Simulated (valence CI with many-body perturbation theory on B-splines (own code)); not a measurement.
Valence orbitals of Mc³⁴⁺

Calculated by relativistic CI+MBPT: three valence electrons over a frozen Dirac-Fock core [Xe] 4f14 5d10, a basis of 8 s, 8 p, 9 d, 9 f, 6 g, 3 h, 2 i functions for each j, with the one-electron correlation potential Σ1, the two-electron term Σ2, the three-electron term Σ3, Breit, model QED; selected CI, second order for the rest, scaled by the run's own slope (own B-spline code, finite nucleus).

No measured spectrum was set against this ion. As an estimate, large intervals hold to a few tenths of a per cent, small ones and those within an open d or f shell to about a per cent. The start configuration was taken from a lighter ion of the sequence.

These are the spectroscopic orbitals of the CI (the correlating ones are not listed), shaped by the core and the other valence electrons. h is the expectation value of the core's Dirac-Fock operator, without the valence repulsion; Σ1 is computed up to l = 3 at one energy for each symmetry, that of its lowest orbital but kept below the first core excitation, so for empty shells it is not the orbital's own correlation shift; Breit and QED include the response of the core.

```
Orbital  h (hartree)  Σ1 (cm⁻¹)  Breit (cm⁻¹)  QED (cm⁻¹)  ⟨r⟩ (bohr)
  6s1/2      -39.291     -29041          9525        6987      0.7332
  7s1/2      -25.245      -9794          4756        3476       1.137
  8s1/2      -17.685      -4817          2676        1993       1.624
  6p1/2        -37.2     -31005         14502        1522      0.7521
  7p1/2       -24.14     -10322          7383         777       1.166
  8p1/2      -17.023      -5097          4127         453       1.664
  6p3/2      -32.964     -23170          5099        1501      0.8545
  7p3/2      -21.947      -8758          2789         824       1.285
  8p3/2      -15.719      -4491          2042         494       1.805
  6d3/2      -29.838     -18776          4255        -294      0.8959
  7d3/2      -20.205      -7919          2374        -156       1.350
  8d3/2      -14.648      -4296          1466       -93.5       1.890
  6d5/2      -29.147     -17017          2666       -41.5      0.9194
  7d5/2      -19.826      -7382          1508       -17.5       1.378
  8d5/2      -14.415      -4054           971        -9.1       1.922
  5f5/2      -40.516     -26537          2165       -1108      0.5508
  6f5/2      -25.327     -13944          1171        -413      0.9772
  5f7/2        -40.1     -25093           113        -779      0.5590
  6f7/2       -25.13     -13744           318        -280      0.9861
  5g7/2      -31.615                    -1354        -554      0.5835
  5g9/2      -31.549                    -2213        -466      0.5867
```

Among the shells of the start configuration 5f1 6s2, Σ1 is largest in size for 6s1/2, where it is 0.34 % of h.

Lowest root of each symmetry, sizes in configuration state functions:

```tsv
J	Parity	Roots	Reference	Variational	Second order	Change by selected CI (cm⁻¹)	Change by second order (cm⁻¹)
1/2	even	3	34	4738	11416	-5764	-2
3/2	even	4	60	7893	21735	-3125	-3
5/2	even	4	76	9496	29037	-3529	-4
7/2	even	4	79	10030	33764	-2294	-3
9/2	even	4	74	9898	32688	-2776	-4
11/2	even	3	61	8323	31673	-2241	-3
13/2	even	2	47	6193	19797	-2879	-5
1/2	odd	2	20	3330	8447	-5250	-2
3/2	odd	6	37	6707	14558	-4666	-2
5/2	odd	8	44	10193	36475	-5578	-2
7/2	odd	8	44	10762	41321	-3872	-3
9/2	odd	7	38	9023	17934	-2904	-2
11/2	odd	5	28	7712	22776	-2428	-1
13/2	odd	3	16	5934	19889	-3097	-3
15/2	odd	3	9	4643	9651	-3322	-2
17/2	odd	1	2	2735	11574	-3569	-2
```

The calculation behind this took 2.9 min of wall time on one thread of Intel Xeon at 2.3 GHz. The host was shared, so the time is rough.
